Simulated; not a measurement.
The numbers below are computed, except where a source is named.
Sc2+, configuration [Ar] 3d1 (the NIST ground configuration).

Level of theory: scalar-relativistic Kohn-Sham, HCTH/407, spin-unpolarised, spherical densities, finite nucleus; Fermi nuclear charge, rms radius 3.5459 fm (a radial shooting solver on a logarithmic mesh with Libxc functionals).

Energy parts (eV):
total: -20782.285
kinetic: 20934.520
electron-nucleus: -49073.646
Hartree: 8418.459
exchange-correlation: -1061.619

Orbitals (lengths in bohr, moments of r in powers of bohr; r(max) is where P^2 peaks):
orbital  occ.  eigenvalue (eV)   r(max)
1s          2        -4410.771  0.04785
2s          2        -491.5939   0.2835
2p          6        -406.1052   0.2321
3s          2         -71.0801   0.9263
3p          6         -49.5766   0.9661
3d          1         -18.2614    1.070

The highest occupied level is 3d at -18.261 eV. Summed over all electrons, <r^2> = 16.17 bohr^2, which gives a Langevin (diamagnetic) susceptibility term of -12.8 x 10^-6 cm^3/mol. The density falls to 0.001 e/bohr^3 at r = 3.11 bohr.

Run time: the run behind this needed 0.12 s of wall time on one thread (processor not recorded).
